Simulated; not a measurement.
One start relaxed at several levels (unnamed code in def2-TZVP; PBE unrestricted, r2SCAN unrestricted, B3LYP (VWN5) unrestricted, PBE0 unrestricted): [C4H5Si]+, multiplicity 1.

```xyz
10

C     -0.3232    -1.1574    -0.0233
C      0.9432    -0.9338    -0.2464
Si     1.2309     0.9157    -0.1196
C     -0.5959     1.2237     0.1891
C     -1.1882     0.0394     0.2046
H     -0.7456    -2.1703    -0.0695
H      1.6781    -1.7453    -0.3960
H      2.3822     1.7978    -0.2358
H     -1.0971     2.1497     0.3511
H     -2.2844    -0.1194     0.3458
```
Charge +1, spin multiplicity 1.

Bonds are judged by distance (1.2 times the sum of covalent radii, 1.32 for bridging hydrogen, 1.5 where pieces are held stiffly; atoms across a flat four-ring of two O, N, S or halogen bridges, and doubly bridged s-block atoms, are not joined).

```json
[
 {"level": "PBE", "first stationary point": "minimum", "lowering from it (kcal/mol)": "0.0", "final structure": "same bonds", "point group": "C2v", "C–C bonds (Å)": "1.353 to 1.521", "C–Si bonds (Å)": "1.826", "C–H bonds (Å)": "1.087 to 1.094", "lowest mode (cm⁻¹)": "184", "rough cost (core-s, shared machine)": "200"},
 {"level": "r2SCAN", "first stationary point": "minimum", "lowering from it (kcal/mol)": "0.0", "final structure": "same bonds", "point group": "C2v", "C–C bonds (Å)": "1.346 to 1.517", "C–Si bonds (Å)": "1.814", "C–H bonds (Å)": "1.080 to 1.086", "lowest mode (cm⁻¹)": "189", "rough cost (core-s, shared machine)": "600"},
 {"level": "B3LYP (VWN5)", "first stationary point": "minimum", "lowering from it (kcal/mol)": "0.0", "final structure": "same bonds", "point group": "C2v", "C–C bonds (Å)": "1.344 to 1.521", "C–Si bonds (Å)": "1.818", "C–H bonds (Å)": "1.079 to 1.085", "lowest mode (cm⁻¹)": "214", "rough cost (core-s, shared machine)": "600"},
 {"level": "PBE0", "first stationary point": "minimum", "lowering from it (kcal/mol)": "0.0", "final structure": "same bonds", "point group": "C2v", "C–C bonds (Å)": "1.342 to 1.514", "C–Si bonds (Å)": "1.812", "C–H bonds (Å)": "1.080 to 1.086", "lowest mode (cm⁻¹)": "197", "rough cost (core-s, shared machine)": "600"}
]
```

No other multiplicity that converged ends lower. At the end point <S²> = 0.00.
